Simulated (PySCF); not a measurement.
Dimethylphenylphosphine, C8H11P.
Bonds: C1–P2, P2–C3, P2–C4, C4–C5 (aromatic), C5–C6 (aromatic), C6–C7 (aromatic), C7–C8 (aromatic), C8–C9 (aromatic), C4–C9 (aromatic). Hydrogens: H10, H11, H12 on C1; H13, H14, H15 on C3; H16 on C5; H17 on C6; H18 on C7; H19 on C8; H20 on C9.

The same species was optimised twice, with GFN2-xTB and with PBE0-D3(BJ)/def2-SVP (PySCF), and the same property calculations (PySCF, gas phase) were run on both structures.

```
     coordinate  GFN2-xTB  PBE0-D3(BJ)/def2-SVP  change
      C8–C9 (Å)     1.384                 1.396  +0.012
      C4–C5 (Å)     1.393                 1.404  +0.011
      C4–C9 (Å)     1.390                 1.400  +0.010
      C5–C6 (Å)     1.381                 1.392  +0.011
      C6–C7 (Å)     1.385                 1.396  +0.011
      C7–C8 (Å)     1.384                 1.393  +0.009
      P2–C3 (Å)     1.852                 1.845  -0.007
      P2–C4 (Å)     1.836                 1.841  +0.005
      C1–P2 (Å)     1.857                 1.854  -0.003
   C1–P2–C3 (°)      96.9                  99.4    +2.5
   C1–P2–C4 (°)      97.8                  99.2    +1.4
   C3–P2–C4 (°)     101.0                 102.3    +1.3
   P2–C4–C9 (°)     123.7                 124.6    +0.9
   C5–C4–C9 (°)     118.7                 118.3    -0.4
   P2–C4–C5 (°)     117.4                 117.1    -0.3
   C4–C9–C8 (°)     120.4                 120.7    +0.3
   C4–C5–C6 (°)     120.8                 121.0    +0.2
C1–P2–C4–C5 (°)       -63                   -76     -13
```

Rotational constants: A = 2880, B = 951.0, C = 776.6 MHz (GFN2-xTB) against A = 2857, B = 921.9, C = 769.9 MHz (PBE0-D3(BJ)/def2-SVP). Point groups within 0.08 Å: C1 and C1.

On the GFN2-xTB structure: HOMO (eV) -6.31 [PBE0/pcSseg-1]; LUMO (eV) -0.37 [PBE0/pcSseg-1]; dipole (D) 1.26 [PBE0/pcSseg-1]; GIAO shielding of C1/C3 (mean) (ppm) 168.4 [PBE0/pcSseg-1]; GIAO shielding of P2 (ppm) 379.9 [PBE0/pcSseg-1]; GIAO shielding of C4 (ppm) 33.7 [PBE0/pcSseg-1]; GIAO shielding of C5/C9 (mean) (ppm) 52.5 [PBE0/pcSseg-1]; GIAO shielding of C6/C8 (mean) (ppm) 53.4 [PBE0/pcSseg-1]; GIAO shielding of C7 (ppm) 55.0 [PBE0/pcSseg-1].

Task: What do these properties become on the PBE0-D3(BJ)/def2-SVP structure?

Result: 
```csv
property,level,on GFN2-xTB,on PBE0-D3(BJ)/def2-SVP,change
HOMO (eV),PBE0/pcSseg-1,-6.31,-6.30,+0.01
LUMO (eV),PBE0/pcSseg-1,-0.37,-0.46,-0.09
dipole (D),PBE0/pcSseg-1,1.26,1.27,+0.01
"energy, GFN2-xTB geometry as zero (kcal/mol)",PBE0/pcSseg-1,0.0,-0.8,-0.8
GIAO shielding of C1/C3 (mean) (ppm),PBE0/pcSseg-1,168.4,167.5,-0.9
GIAO shielding of P2 (ppm),PBE0/pcSseg-1,379.9,376.8,-3.1
GIAO shielding of C4 (ppm),PBE0/pcSseg-1,33.7,34.6,+0.9
GIAO shielding of C5/C9 (mean) (ppm),PBE0/pcSseg-1,52.5,49.0,-3.5
GIAO shielding of C6/C8 (mean) (ppm),PBE0/pcSseg-1,53.4,50.7,-2.7
GIAO shielding of C7 (ppm),PBE0/pcSseg-1,55.0,51.8,-3.2
```

The heavy atoms differ by 0.151 Å rms after alignment. Among bonds between heavy atoms C4–C5, C5–C6, C6–C7 and C8–C9 change most and about equally (+0.011 to +0.012 Å). Changes are differences of the printed values. Neither structure is proved a minimum here.

Shape of the structure used: `[CH3:1][P:2]([CH3:3])[c:4]1[cH:5][cH:6][cH:7][cH:8][cH:9]1`: C1–P2–C4–C5 -76°.

Wall times with 20 atoms in the input: PBE0/pcSseg-1 NMR shielding (2 runs), 43 to 51 s each; PBE0-D3(BJ)/def2-SVP geometry optimisation, 3.6 min. They ran on one thread of Arm Neoverse V1 (where recorded). This isn't a like-for-like benchmark. Some hosts were shared, so the times are rough.
